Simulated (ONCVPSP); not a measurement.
# tantalum (Ta): ONCV pseudisation with BLYP, fully relativistic reference atom.

ONCVPSP 4.0.1 input, shortened (lines: element, Z, core and valence counts, functional; n l f; lmax; l rc ep ncon nbas qcut; lloc lpopt rc5 dvloc0; l nproj debl; icmod fcfact rcfact), BLYP, fully relativistic:

```
  Ta 73.00   11    3  -106131      upf
    1    0    2.00
    2    0    2.00
    2    1    6.00
    3    0    2.00
    3    1    6.00
    3    2   10.00
    4    0    2.00
    4    1    6.00
    4    2   10.00
    4    3   14.00
    5    0    2.00
    5    1    6.00
    5    2    3.00
    6    0    1.00
    2
    0    2.85    0.00    4    7    2.90
    1    1.70    0.00    5    8    9.30
    2    1.70    0.00    4    7    6.60
    4    5    1.55    0.00
    0    2    2.10
    1    2    1.40
    2    2    2.40
    3    4.50    1.75
```

Open shells are filled in proportion to 2j + 1.

Task: Does this generation succeed?

Result: No. ONCVPSP 4.0.1 stopped with "ERROR pspot: first pseudo wave function has node, program will stop": the optimised pseudo-wave of the first projector has a node, so the radial equation cannot be inverted for a potential. It happened in the s channel.

Run time: the ONCVPSP run behind this lasted 0.43 s of wall time on one thread (processor not recorded).
